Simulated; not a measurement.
Results of a calculation; reference values are marked as such.
Q: The mendelevium ion Md66+, 35 electrons, occupied as [Ar] 3d10 4s2 4p5. Code: a radial shooting solver on a logarithmic mesh with Libxc functionals. Model: scalar-relativistic Kohn-Sham, BLYP, spin-polarised, spherical densities, point nucleus; open shells are filled with parallel spins first (spin-orbit coupling, left out, can overturn this in heavy ions). Some entries of the table are withheld. Estimate them.

| orbital | occ. | eigenvalue (eV) | <1/r> (bohr^-1) |
|---|---|---|---|
| 1s up | 1 | -150894.1 | 148.2 |
| 1s down | 1 | -150892.4 | 148.2 |
| 2s up | 1 | -32624.27 | 34.96 |
| 2s down | 1 | -32623.30 | 34.96 |
| 2p up | 3 | -26860.21 | 27.31 |
| 2p down | 3 | -26858.81 | 27.30 |
| 3s up | 1 | -11376.47 | 12.92 |
| 3s down | 1 | -11375.06 | 12.92 |
| 3p up | 3 | -9791.552 | 10.82 |
| 3p down | 3 | -9789.991 | 10.82 |
| 3d up | 5 | -8675.547 | 9.913 |
| 3d down | 5 | -8674.086 | 9.914 |
| 4s up | 1 | -5489.470 | (1) |
| 4s down | 1 | -5483.263 | (2) |
| 4p up | 3 | -4903.012 | 5.459 |
| 4p down | 2 | -4896.652 | 5.460 |
| 4d up | 0 | -4458.187 | 5.059 |
| 4d down | 0 | -4452.182 | 5.060 |
| 5s up | 0 | (3) | (4) |
| 5s down | 0 | (5) | (6) |

A: 
(1) 4s up <1/r> (bohr^-1): 6.238
(2) 4s down <1/r> (bohr^-1): 6.240
(3) 5s up eigenvalue (eV): -3222.252
(4) 5s up <1/r> (bohr^-1): 3.618
(5) 5s down eigenvalue (eV): -3218.822
(6) 5s down <1/r> (bohr^-1): 3.615

Run time: the run behind this took 0.16 s of wall time on one thread (processor not recorded).
